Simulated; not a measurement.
Problem. Excited configurations of Po: one electron is placed in a higher orbital outside [Hg] 6p3. The ground configuration is [Hg] 6p4. Calculated with a radial shooting solver on a logarithmic mesh with Libxc functionals: Dirac Kohn-Sham, PBE, spin-unpolarised, spherical densities, finite nucleus; open shells are shared between the two j in proportion to 2j + 1; Fermi nuclear charge, rms radius 5.5628 fm. Excitation = E - E(ground); binding = E(ion) - E, where the ion is the core of charge +1; n* = 1/sqrt(2 binding) in atomic units, and the quantum defect is n - n*. Eigenvalue and <r> are those of j = l + 1/2.

outer orbital  excitation (eV)  binding (eV)     n*  quantum defect  eigenvalue (eV)  <r> (bohr)
5f                       8.470         0.918  3.849           1.151           -0.430       17.06
7s                       5.839         3.550  1.958           5.042           -1.956       6.196
7p                       7.141         2.248  2.460           4.540           -1.153       8.992
7d                       8.201         1.188  3.384           3.616           -0.638       15.71
7f                       8.923         0.465  5.406           1.594           -0.288       42.91

Estimate the row for 6d.

Solution. excitation (eV) 7.459; binding (eV) 1.930; n* 2.655; quantum defect 3.345; eigenvalue (eV) -0.644; <r> (bohr) 8.101. The Delta-SCF ionisation energy is 9.389 eV (NIST Atomic Spectra Database: 8.418 eV, measured). Self-interaction in the functional shifts the binding energies and quantum defects, so they are the method's values and not measured ones. Spin polarisation and multiplet splitting are left out, so open shells lie too high by an amount that depends on their filling. Sharing an open shell by 2j + 1 raises it above the true ground level by a part of the spin-orbit splitting, which enters the differences from NIST.

Beside tabulated values, note that spin-unpolarised runs miss the spin-polarisation part of the exchange energy of open shells.

Timing: 8 timed runs behind this needed 0.24 to 0.44 s of wall time each (median 0.27 s), on one thread (processor not recorded).
